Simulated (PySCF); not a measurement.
Precursor series W Cl-NH2. All species are isolated molecules in the gas phase. One relaxed conformer stands for each flexible species; it need not be the lowest.

Level of theory: B3LYP-D3(BJ)/def2-TZVP // r2SCAN-D4/def2-SVP (PySCF). All candidates: neutral, multiplicity 1. B3LYP has the VWN-RPA correlation part, as in Gaussian. 

The HOMO is -8.01 eV, the LUMO is -4.56 eV and the HOMO–LUMO gap is 3.44 eV.

Problem. Say which member has these values.
A) [W(Cl)6]
B) [W(Cl)4(NH2)2]
C) [W(Cl)2(NH2)4]
D) [W(Cl)3(NH2)3]

Solution. B, [W(Cl)4(NH2)2]. The others give [W(Cl)3(NH2)3]: -7.75 eV, -3.54 eV, 4.21 eV; [W(Cl)2(NH2)4]: -7.10 eV, -2.83 eV, 4.28 eV; [W(Cl)6]: -8.92 eV, -5.44 eV, 3.48 eV
